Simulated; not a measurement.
Computed with an electronic-structure code on PBE0-D4/def2-TZVP structures; ΔE is electronic, products minus reactants. CBS: MP2 limit from def2 TZ/QZ plus the TZ coupled-cluster correction, frozen cores. Functionals use def2-TZVPP. B3LYP here is the variant with VWN-RPA as its local correlation; programs differ in this. No spin–orbit coupling; open shells (•) take unrestricted orbitals. One conformer a species, not always the lowest.

Consider the homolysis of the C–Si bond: `OC[SiH](F)S` → `[CH2]O`• + `F[SiH]S`•.

CCSD(T)/CBS gives +361.6 kJ/mol.

(1) Another level gave +357.9 kJ/mol. Which?
A. ωB97X-V/def2-TZVPP
B. PBE/def2-TZVPP
C. B3LYP/def2-TZVPP
D. PBE0/def2-TZVPP

Largest T1 diagnostic among the species: 0.016.

Answers

(1) A. ωB97X-V 357.9, PBE 325.4, PBE0 331.5, B3LYP 318.4 kJ/mol.

The D4 term adds +15.4 kJ/mol with B3LYP and +8.4 kJ/mol with PBE0; it sums over pairs of atoms, weighted by their polarisabilities, and B3LYP, whose exchange is more repulsive, gets the larger term. From PBE to PBE0 (25 % exact exchange), in def2-TZVPP and without D4, ΔE moves by +6.1 kJ/mol. In def2-TZVPP, CCSD(T) changes the Hartree–Fock value by +101.1 kJ/mol (the triples alone add +7.4 kJ/mol) and MP2 changes it by +113.7 kJ/mol; breaking electron pairs costs correlation energy, which Hartree–Fock lacks.

CCSD(T)/CBS has its own doubt, a few kJ/mol and more with outer-core shells, so smaller differences from it don't rank the levels.

Wall-clock times of runs on species here (5 to 10 atoms): PBE0-D4/def2-TZVPP single point (3 runs), 1.1 to 2.9 s each; CCSD(T)/def2-TZVPP single point (3 runs), 10 s to 2.3 min each. They ran on 2 to 4 threads of Arm Neoverse V2 (where recorded). Some hosts were shared, and the program was a development build.
